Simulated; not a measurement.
Ca, configuration [Ar] 4s2 (the NIST ground configuration). Method: Dirac Kohn-Sham, PBE, spin-unpolarised, spherical densities, point nucleus; speed of light set to 13703.6 atomic units (100 times the physical value, a model run); computed with a radial shooting solver on a logarithmic mesh with Libxc functionals.

Unscreened Slater integrals over Kohn-Sham orbitals (hartree). Large and small components are both included.

integral,value
"F0(4s1/2,4s1/2)",0.22376
"F0(4s1/2,3p3/2)",0.28855
"G1(4s1/2,3p3/2)",0.016759
"F0(4s1/2,3p1/2)",0.28855
"G1(4s1/2,3p1/2)",0.016759
"F0(4s1/2,3s1/2)",0.29048
"G0(4s1/2,3s1/2)",0.011269
"F0(3p3/2,3p3/2)",0.71134
"F2(3p3/2,3p3/2)",0.35677
"F0(3p3/2,3p1/2)",0.71134
"G2(3p3/2,3p1/2)",0.35677
"F0(3p3/2,3s1/2)",0.74145
"G1(3p3/2,3s1/2)",0.49238
"F0(3p1/2,3p1/2)",0.71134
"F0(3p1/2,3s1/2)",0.74145
"G1(3p1/2,3s1/2)",0.49238
"F0(3s1/2,3s1/2)",0.77556

Cost: the run behind this took 0.06 s on one thread (processor not recorded).
